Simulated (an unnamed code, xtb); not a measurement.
One start relaxed at several levels (xtb for GFN2-xTB, else the unnamed code in def2-TZVP; the unnamed code runs restricted): C2H9NSi (intended: SMILES CCN[SiH3]), torsions set: C1-C2-N3-Si4 = -60 deg, H5-C1-C2-N3 = -60 deg, C2-N3-Si4-H11 = -120 deg.

```xyz
13

C     -0.6779     0.2392     1.3363
C     -0.4370     1.0157     0.0471
N     -0.4255     0.0994    -1.0949
Si     0.8855    -1.1130    -0.8841
H     -1.6548    -0.2872     1.2877
H      0.1278    -0.5121     1.4765
H     -0.6774     0.9298     2.2063
H     -1.2403     1.7784    -0.0702
H      0.5446     1.5334     0.1339
H     -0.1821     0.6484    -1.9515
H      1.8307    -1.0090    -2.0056
H      0.3083    -2.4654    -0.8588
H      1.5979    -0.8578     0.3772
```
Charge 0, spin multiplicity 1.

Bonds are judged by distance (1.2 times the sum of covalent radii, 1.32 for bridging hydrogen, 1.5 where pieces are held stiffly; atoms across a flat four-ring of two O, N, S or halogen bridges, and doubly bridged s-block atoms, are not joined).

| level | first stationary point | lowering from it (kcal/mol) | final structure | point group | C–C bonds (Å) | C–N bonds (Å) | N–Si bonds (Å) | lowest mode (cm⁻¹) | rough cost (core-s, shared machine) |
|---|---|---|---|---|---|---|---|---|---|
| GFN2-xTB | minimum | 0.0 | same bonds | C1 | 1.520 | 1.447 | 1.719 | 82 | - |
| PBE | minimum | 0.0 | same bonds | C1 | 1.525 | 1.466 | 1.737 | 63 | 300 |
| PBE0 | minimum | 0.0 | same bonds | C1 | … | … | … | 70 | 500 |

Task: Estimate the withheld PBE0 entries.

Result: 
- PBE0, C–C bonds (Å): 1.515
- PBE0, C–N bonds (Å): 1.453
- PBE0, N–Si bonds (Å): 1.721

GFN2-xTB: Another start of this set ends 1.87 kcal/mol lower at this level (same bonds; that end against this one: another conformation, C–C–N–Si torsions 83° against 45°; C1).
PBE: Another start of this set ends 1.21 kcal/mol lower at this level (same bonds; that end against this one: another conformation, C–C–N–Si torsions 155° against 53°; C1).
PBE0: Another start of this set ends 1.15 kcal/mol lower at this level (same bonds; that end against this one: another conformation, C–C–N–Si torsions 152° against 48°; C1).
